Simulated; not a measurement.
Geometry (Å), basis def2-SVP:
```xyz
2

Sn     0.00000     0.00000    -0.26145
O      0.00000     0.00000     1.63409
```

Output of a run of the program:

```
WARN dft: RAYON_NUM_THREADS=1 ignored (pool sized by the plan → 1); use --threads N
Functional definition: PBE0
integrals: 0.01 GiB planned
468 factors; integrals over basis functions are off by at most 1.9e-4 eV
mean field: 0.13 GiB planned
mean field evaluation 1: about -7868.8154 eV, gradient 3.3e1 eV
mean field evaluation 2: about -7851.9948 eV, gradient 7.1e1 eV
mean field evaluation 4: about -7874.0391 eV, gradient 9.5e-1 eV
mean field evaluation 8: about -7874.0841 eV, gradient 1.4e-1 eV
mean field evaluation 16: about -7874.0865 eV, gradient 1.2e-2 eV
mean field evaluation 32: about -7873.9891 eV, gradient 3.1e0 eV
mean field -7874.08652353 eV, -289.3673424924 hartree, gradient 4.8e-5 eV, S^2 0.753115; 4 other end points of the search recorded, 0 dependent functions left out
reference -7874.08654212 eV, -289.3673431755 hartree; 16, 15 occupied and 24, 25 virtual orbitals, 468 factors
Total energy: -7874.08654212 eV, -289.3673431755 hartree
```

Question: Write an input that produces this run.

Answer: Several could match; the one computed here: 
Input:
```yaml
crystal:
  periodic: [false, false, false]
  atoms:
    - {symbol: Sn, position_ang: [-0.00000000, -0.00000000, -0.26145457]}
    - {symbol: O, position_ang: [0.00000000, 0.00000000, 1.63409107]}
basis:
  gaussian:
    orbitals: def2-SVP
hamiltonian:
  xc: {name: PBE0}
total_charge: -1
magnetization: {spin_polarized: true, initial_magnetization: 1}
```
